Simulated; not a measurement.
Reactions of C$_{2}$H$_{2}$Te, SMILES `C#C[TeH]`.

Program: an electronic-structure code. Geometries: PBE0-D4/def2-TZVP. ΔE: electronic, gas phase. CCSD(T)/CBS adds triple-zeta CCSD(T) − MP2 to the extrapolated MP2 energy (def2 sets, frozen cores). This one scheme is used for every species. Elements past krypton have def2 core potentials. For Te outer-core shells are correlated without core-valence functions, which leaves a few kJ/mol of doubt a bond. One conformer a species, not always the lowest.

(1) Order these by ΔE at CCSD(T)/CBS, lowest first. (Estimate.)
A. `C#C[TeH]` + `NCS` → `C#CSCN` + H₂Te
B. `C#C[TeH]` + `F[SiH2]Cl` → `C#C[SiH](F)Cl` + H₂Te
C. `C#C[TeH]` + `CBN` → `CB(N)[TeH]` + `C#C`
D. `C#C[TeH]` + `B1CS1` → `[TeH]B1CS1` + `C#C`
E. `C#C[TeH]` + `C#CC` → `C#CC[TeH]` + `C#C`

Largest T1 diagnostic: 0.016, for `B1CS1`.

Answers

(1) D (-87.9 kJ/mol), C (-76.7 kJ/mol), B (-64.0 kJ/mol), A (-13.2 kJ/mol), E (+14.1 kJ/mol).

Wall times of runs on species here: PBE0-D4/def2-TZVP vibrational analysis (12 runs), 1.5 s to 2.4 min each. They ran on 2 to 4 threads of various AMD EPYC and Arm Neoverse processors (where recorded). Some shared hosts; development build.
